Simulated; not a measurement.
H4GeSi, SMILES `[SiH3][GeH]` (charge 0, multiplicity 1).

Cartesian coordinates (Å):
SMILES: [SiH3][GeH]
```xyz
6

Si    -0.6005    -0.0808    -0.1119
Ge     1.6897    -0.9358    -0.3072
H     -0.8603     0.3048     1.3072
H     -1.6536    -1.0518    -0.5191
H     -0.7557     1.1417    -0.9545
H      2.1823     0.4871     0.2213
```
Charge 0, spin multiplicity 1.

Problem. Give the natural occupations of the active orbitals, the CASSCF energy and the corrected energy for frozen-core SC-NEVPT2@CASSCF(2e,2o)/cc-pVTZ // PBE0-D3(BJ)/def2-TZVP.

Solution. 
```
Quantity                     Value
-------------------  -------------
natural occupations     1.93, 0.07
CASSCF energy        -2366.6491 Ha
corrected energy     -2366.9328 Ha
```
